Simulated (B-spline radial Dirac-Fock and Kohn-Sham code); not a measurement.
**Scattering functions of Md⁵³⁺**

System: mendelevium as Md⁵³⁺, configuration [Kr] 4d10 4f2.

These are calculated numbers from a radial atomic solver; the model is configuration-average Dirac-Fock orbitals. f₀ is the Fourier transform of the spherical electron density, S the Waller-Hartree incoherent function, and s = sin θ/λ.

```
s (Å⁻¹)      f₀       S
      0  48.000   0.000
   0.07  47.925   0.060
   0.09  47.875   0.099
   0.11  47.814   0.147
   0.14  47.699   0.238
   0.17  47.558   0.349
   0.21  47.327   0.530
   0.27  46.896   0.866
   0.33  46.365   1.277
    0.4  45.627   1.841
    0.5  44.372   2.783
   0.62  42.596   4.083
   0.76  40.238   5.752
   0.94  36.924   8.006
   1.17  32.566  10.864
   1.44  27.766  14.008
   1.78  22.780  17.584
    2.2  18.492  21.494
   2.72  15.309  25.589
   3.36  12.788  29.463
   4.16  10.111  32.925
   5.14   7.457  35.989
   6.35   5.592  38.777
```

f₀ starts at the number of electrons, 48, and has fallen to half at s ≈ 1.70 Å⁻¹. The sum of ⟨r²⟩ over the electrons is 2.092 bohr².
